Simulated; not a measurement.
Reactions of `[SiH3][InH][SeH]`.

Program: an electronic-structure code. Geometries: PBE0-D4/def2-TZVP. ΔE: electronic, gas phase. CCSD(T)/CBS is the MP2 limit (def2-TZVPP, def2-QZVPP) plus CCSD(T) − MP2 in def2-TZVPP, frozen cores. This one scheme is used for every species. Functionals use def2-TZVPP. Elements past krypton have def2 core potentials. For Ge, In, Se outer-core shells are correlated without core-valence functions, which leaves a few kJ/mol of doubt a bond. Scalar relativity is left out up to krypton. Each species was taken in one conformer, which may not be the lowest.

```csv
reaction,CCSD(T)/CBS(def2) (kcal/mol)
`[SiH3][InH][SeH]` + `C[O][GeH2][CH3]` → `C[O][GeH]([CH3])[SeH]` + `[SiH3][InH2]`,15.0
`[SiH3][InH][SeH]` + HCl → `[Cl][InH][SeH]` + SiH₄,-21.4
`[SiH3][InH][SeH]` + `CC(C)S` → `CC(C)S[SiH3]` + `[SeH][InH2]`,-4.5
`[SiH3][InH][SeH]` → `[SeH][InH2]` + `[SiH2]`,65.2
`[SiH3][InH][SeH]` + CH₄ → `[CH3][InH][SeH]` + SiH₄,?
`[SiH3][InH][SeH]` + `O[SiH](O)O` → `O[SiH](O)O[SiH3]` + `[SeH][InH2]`,?
`[SiH3][InH][SeH]` + `C[SiH](O)S` → `C[SiH](O)S[SiH3]` + `[SeH][InH2]`,?
`[SiH3][InH][SeH]` + `CO[SiH](F)Cl` → `CO[Si](F)(Cl)[SeH]` + `[SiH3][InH2]`,18.8
`[SiH3][InH][SeH]` + fluoromethane → `F[CH2][InH][SiH3]` + H₂Se,40.4
`[SiH3][InH][SeH]` + `[AlH3]` → `[AlH2][SeH]` + `[SiH3][InH2]`,0.0
```

Task: Fill in the missing values. (An estimate is asked.)

Result: Computed: `[SiH3][InH][SeH]` + CH₄ → `[CH3][InH][SeH]` + SiH₄: +12.8 kcal/mol; `[SiH3][InH][SeH]` + `O[SiH](O)O` → `O[SiH](O)O[SiH3]` + `[SeH][InH2]`: -16.0 kcal/mol; `[SiH3][InH][SeH]` + `C[SiH](O)S` → `C[SiH](O)S[SiH3]` + `[SeH][InH2]`: -5.9 kcal/mol.

Largest T1 diagnostic: 0.014, for `[SiH2]`.

Wall times of runs on species here (2 to 15 atoms): PBE0-D4/def2-TZVPP single point (24 runs), 0.2 to 15 s each on 2 to 4 threads, plus one NVIDIA H100 GPU for 3 of the runs; PBE0-D4/def2-TZVP vibrational analysis (20 runs), 0.9 s to 2.6 min each on 2 to 4 threads. They ran on various AMD EPYC, Arm Neoverse and Intel Xeon processors (where recorded). Some hosts and some GPUs were shared, and the program was a development build.
